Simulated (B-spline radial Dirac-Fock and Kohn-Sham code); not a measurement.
Form factor and incoherent scattering function of Np

System: neutral neptunium, [Rn] 5f2 6d3 7s2 (not the ground configuration).

Input file task.json (cfg lists n, l and occupation; rrms is the nuclear radius in fm):

```json
{"items": [{
  "Z": 93,
  "q": 0,
  "cfg": [[1, 0, 2], [2, 0, 2], [2, 1, 6], [3, 0, 2], [3, 1, 6], [3, 2, 10], [4, 0, 2], [4, 1, 6], [4, 2, 10], [4, 3, 14], [5, 0, 2], [5, 1, 6], [5, 2, 10], [5, 3, 2], [6, 0, 2], [6, 1, 6], [6, 2, 3], [7, 0, 2]],
  "A": 237,
  "rrms": 5.7436,
  "do": ["scatter"],
  "s": [0.0, 0.05, 0.1, 0.15, 0.2, 0.25, 0.3, 0.35, 0.4, 0.45, 0.5, 0.6, 0.7, 0.8, 0.9, 1.0, 1.1, 1.2, 1.4, 1.6, 1.8, 2.0, 2.5, 3.0, 3.5, 4.0, 5.0, 6.0],
  "pz": [0, 0.1, 0.14, 0.2, 0.29, 0.42, 0.6, 0.85, 1.2, 1.7, 2.5, 3.6, 5.1, 7.3, 10.0, 15.0, 21.0, 30.0, 43.0, 62.0, 89.0],
  "hv_scatter": [1000, 2000, 17479.3, 20000, 30000, 50000, 200000, 1000000]
}]}
```

Launch: `python xray_run.py task.json out`

Calculated with a B-spline atomic structure program, using Dirac-Fock orbitals of the configuration average with a finite nucleus. f₀ is the Fourier transform of the spherical electron density, S the Waller-Hartree incoherent function, and s = sin θ/λ.

```
s (Å⁻¹)      f₀       S
      0  93.000   0.000
   0.05  91.159   2.307
    0.1  86.902   6.113
   0.15  82.083   9.494
    0.2  77.451  12.694
   0.25  73.122  15.678
    0.3  69.109  18.477
   0.35  65.418  21.117
    0.4  62.038  23.557
   0.45  58.936  25.772
    0.5  56.072  27.799
    0.6  50.921  31.524
    0.7  46.402  35.012
    0.8  42.438  38.282
    0.9  38.973  41.316
      1  35.938  44.101
    1.1  33.252  46.620
    1.2  30.840  48.871
    1.4  26.640  52.695
    1.6  23.124  55.928
    1.8  20.257  58.830
      2  18.016  61.506
    2.5  14.510  67.383
      3  12.447  72.047
    3.5  10.676  75.518
      4   9.013  78.106
      5   6.514  81.779
      6   5.215  84.331
```

f₀ starts at the number of electrons, 93, and has fallen to half at s ≈ 0.70 Å⁻¹. The sum of ⟨r²⟩ over the electrons is 107.7 bohr². It fixes the forward electron scattering factor, f_e(0) = (a₀/3)Σ⟨r²⟩ = 19.006 Å.
